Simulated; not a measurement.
Input:

Input:
```yaml
crystal:
  periodic: [false, false, false]
  atoms:
    - {symbol: Zr, position_ang: [-0.08261741, 0.02807501, 0.15627490]}
    - {symbol: O, position_ang: [-1.25764503, -1.24985509, -0.28489020]}
    - {symbol: F, position_ang: [-0.26147062, 1.67266868, -0.96336199]}
    - {symbol: F, position_ang: [1.74656581, -0.68646421, 0.52204262]}
basis:
  gaussian:
    orbitals: def2-SVP
hamiltonian:
  xc: {name: PBE0}
total_charge: -1
magnetization: {spin_polarized: true, initial_magnetization: 1}
```

Predict the final energy.

-321.70955 Eh (PBE0/def2-SVP). The basis has 73 functions.

The spin state was set by rule; other spins were not relaxed.
